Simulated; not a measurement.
Neutral protactinium, 91 electrons, occupied as [Rn] 5f2 6d1 7s2 (the NIST ground configuration).

Calculated with a radial shooting solver on a logarithmic mesh with Libxc functionals: scalar-relativistic Kohn-Sham, SCAN, spin-polarised, spherical densities, finite nucleus; open shells are filled with parallel spins first (spin-orbit coupling, left out, can overturn this in heavy ions); meta-GGA in the generalised Kohn-Sham scheme; Fermi nuclear charge, rms radius 5.6995 fm.

Energy parts (hartree):
total: -27194.7388
kinetic: 31803.0995
electron-nucleus: -68679.6596
Hartree: 10145.9734
exchange-correlation: -464.1521

Orbitals (lengths in bohr, moments of r in powers of bohr; <r^-3> diverges for s and p1/2; r(max) is where P^2 peaks):
orbital  occ.  eigenvalue (hartree)  <r^-3>      <r>    r(max)
1s up       1             -4153.121       -  0.01388  0.008288
1s down     1             -4153.121       -  0.01388  0.008288
2s up       1             -774.6274       -  0.05824   0.04909
2s down     1             -774.6268       -  0.05824   0.04909
2p up       3             -646.1516   45370  0.05412   0.04184
2p down     3             -646.1510   45370  0.05412   0.04184
3s up       1             -195.4071       -   0.1502    0.1388
3s down     1             -195.4018       -   0.1502    0.1388
3p up       3             -159.4805   10970   0.1542    0.1413
3p down     3             -159.4746   10970   0.1542    0.1413
3d up       5             -127.6112    1228   0.1403    0.1157
3d down     5             -127.6059    1228   0.1403    0.1157
4s up       1             -49.71489       -   0.3258    0.3096
4s down     1             -49.70998       -   0.3258    0.3096
4p up       3             -37.92649    2864   0.3502    0.3301
4p down     3             -37.92183    2864   0.3502    0.3301
4d up       5             -25.80083   292.2   0.3641    0.3335
4d down     5             -25.79516   292.2   0.3641    0.3335
4f up       7             -12.93040   64.68   0.3624    0.2912
4f down     7             -12.92181   64.69   0.3623    0.2912
5s up       1             -10.96334       -   0.6834    0.6469
5s down     1             -10.94952       -   0.6831    0.6469
5p up       3              -7.36042   658.6   0.7683    0.7184
5p down     3              -7.33918   660.5   0.7676    0.7177
5d up       5              -3.48356   54.44   0.9072    0.8137
5d down     5              -3.44601   54.82   0.9060    0.8121
5f up       2              -0.09991   4.645    1.601     1.117
6s up       1              -1.70293       -    1.511     1.379
6s down     1              -1.68562       -    1.522     1.387
6p up       3              -0.84574   103.4    1.882     1.656
6p down     3              -0.82206   105.3    1.862     1.647
6d up       1              -0.10442   3.615    3.188     2.418
7s up       1              -0.18048       -    3.938     3.444
7s down     1              -0.13974       -    4.394     3.744

The highest occupied level is 5f up at -2.719 eV. Spin moment in Bohr magnetons: 3. Summed over all electrons, <r^2> = 106.3 bohr^2, which gives a Langevin (diamagnetic) susceptibility term of -84.2 x 10^-6 cm^3/mol. For comparison, the ionisation energy in NIST's Atomic Spectra Database is 5.9 eV (semi-empirical). In exact Kohn-Sham theory the highest level is minus the ionisation energy, but local and semilocal functionals leave it too shallow, through self-interaction and a potential that decays too fast; potentials with the right tail come closer. The spin density at the nucleus is 73.26 e/bohr^3 (1s 0.26, 2s -0.67, 3s -3.90, 4s 3.41, 5s -6.50, 6s 29.05, 7s 51.61). The density falls to 0.001 e/bohr^3 at r = 5.42 bohr.

Empty levels of this run are not shown, since the potential may be unsettled where no density lies.

The calculation behind this needed 1.5 s of wall time on one thread (processor not recorded).
